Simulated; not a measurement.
A nudged elastic band was laid between two geometries of CH5BNO (9 atoms, charge 1, multiplicity 1).

Computed with an electronic-structure code, RHF/def2-SVP.

- movable images: 7
- climbing image: yes
- spring: 5.0 eV/Å²
- optimiser: lbfgs
- start path: IDPP
- force threshold: 0.05 eV/Å
- iteration limit: 60
- end points: relaxed
- largest step: 0.5 Å

First end point:

```xyz
9
Properties=species:S:1:pos:R:3
B -0.083 1.014 -0.903
N 0.486 -0.255 -0.412
C 0.169 -0.905 0.676
O -0.697 -0.559 1.517
H 0.344 1.443 -1.919
H -0.935 1.534 -0.255
H 1.207 -0.694 -0.961
H 0.677 -1.835 0.911
H -1.167 0.257 1.346
```

Last end point:

```xyz
9
Properties=species:S:1:pos:R:3
B -0.397 1.312 -0.773
N 0.226 0.037 -0.348
C -0.107 -0.592 0.740
O 0.385 -1.676 1.153
H -0.007 1.787 -1.785
H -1.239 1.757 -0.064
H 0.945 -0.367 -0.929
H -0.877 -0.173 1.378
H 1.069 -2.087 0.628
```

What changes between the two ends?

No bond is made or broken. The dihedral B1–N2–C3–O4 goes from 0 to 180°.

Give the energies along the band, and the barrier.

The forces met the threshold. The highest image is number 4 of 0 to 8, 25.9 kcal/mol above the first end and 26.2 kcal/mol above the last; the last end lies 0.3 kcal/mol below the first. Another band between the same ends (7 images) ends at a top of the same energy, where a vibrational analysis finds 1 clearly imaginary mode. Limits of this set-up: the dipole of an ion depends on the origin.

```csv
image,path coordinate (Å),energy (kcal/mol),dihedral B1–N2–C3–O4 (°)
0,0.00,0.0,0
1,0.66,2.5,-23
2,1.32,9.8,-50
3,1.97,19.8,-77
4,2.63,25.9,-99
5,3.25,19.7,-115
6,3.86,9.5,-136
7,4.47,2.3,-158
8,5.09,-0.3,180
```

What is the geometry of the highest image?


```xyz
9
Properties=species:S:1:pos:R:3
B -0.560 0.509 -1.245
N 0.448 -0.027 -0.355
C 0.148 -0.693 0.789
O 0.165 -0.159 1.903
H -0.185 0.999 -2.257
H -1.696 0.437 -0.891
H 1.411 -0.094 -0.656
H -0.143 -1.744 0.803
H 0.411 0.772 1.910
```

The band took 34 iterations and about 4 core-minutes.

Time of the run: 7.2 min on 1 CPU thread of a shared host.
